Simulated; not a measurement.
trans-V(py)2Br4 (C10H10Br4N2V), relaxed as a doublet with UKS PBE-D4/def2-SVP, starting from the GFN2-xTB geometry. Force threshold 0.03 eV/Å.

The relaxation made no stability test and no search for a lower SCF solution. No other spin state of charge 0 was run.

Start:

Cartesian coordinates in Å:
```
Br 0.247 1.227 -2.033
Br -0.281 -0.813 2.224
Br 2.398 -0.149 0.222
Br -2.362 -0.260 -0.417
C 0.913 -2.149 -2.011
C 1.046 -3.380 -2.630
C 0.388 -4.475 -2.096
C -0.383 -4.285 -0.961
C -0.467 -3.017 -0.411
C 0.694 2.362 1.855
C 0.624 3.603 2.465
C -0.390 4.474 2.100
C -1.289 4.062 1.131
C -1.139 2.807 0.566
N 0.170 -1.968 -0.923
N -0.169 1.971 0.922
V 0.002 -0.015 -0.009
H 1.431 -1.286 -2.412
H 1.660 -3.467 -3.513
H 0.473 -5.449 -2.552
H -0.918 -5.100 -0.501
H -1.074 -2.852 0.471
H 1.474 1.666 2.137
H 1.352 3.871 3.213
H -0.476 5.447 2.559
H -2.098 4.698 0.807
H -1.828 2.475 -0.201
```

Problem. Estimate the energy that the relaxation releases and the steps that it takes.

Solution. 22.4 kJ/mol, in 17 steps; 77 s on 2 threads of AMD EPYC 7R13 on a shared host and a share (18 GiB) of an NVIDIA H100 80GB HBM3. The force fell under the threshold at step 12, but the optimiser went on. No frequencies were taken in this run, so the end may be a saddle point.

Problem. Does the start keep its bonding?

Solution. By distances, no bond broke or formed. The bond that changes most is Br1–V17, from 2.39 to 2.44 Å (atoms count from 1).

Problem. Predict the relaxed structure.

Solution. 
```xyz
27

Br   -0.102    1.028   -2.210
Br    0.100   -1.028    2.211
Br    2.430    0.199   -0.037
Br   -2.426   -0.247    0.016
C     0.992   -2.160   -1.975
C     1.127   -3.406   -2.594
C     0.390   -4.494   -2.107
C    -0.460   -4.286   -1.013
C    -0.544   -3.009   -0.448
C     0.648    2.326    1.937
C     0.570    3.579    2.554
C    -0.390    4.498    2.108
C    -1.238    4.124    1.056
C    -1.096    2.852    0.491
N     0.170   -1.960   -0.918
N    -0.170    1.968    0.923
V     0.000   -0.006   -0.002
H     1.552   -1.281   -2.324
H     1.810   -3.509   -3.449
H     0.476   -5.487   -2.573
H    -1.064   -5.101   -0.588
H    -1.198   -2.803    0.410
H     1.385    1.574    2.252
H     1.261    3.819    3.376
H    -0.476    5.491    2.574
H    -2.008    4.804    0.665
H    -1.738    2.514   -0.335
```
Bond lengths: 8 × C–C 1.40 Å; 4 × Br–V 2.44 Å; 4 × C–N 1.35 Å; 2 × N–V 2.16 to 2.19 Å; 10 × C–H 1.10 Å.
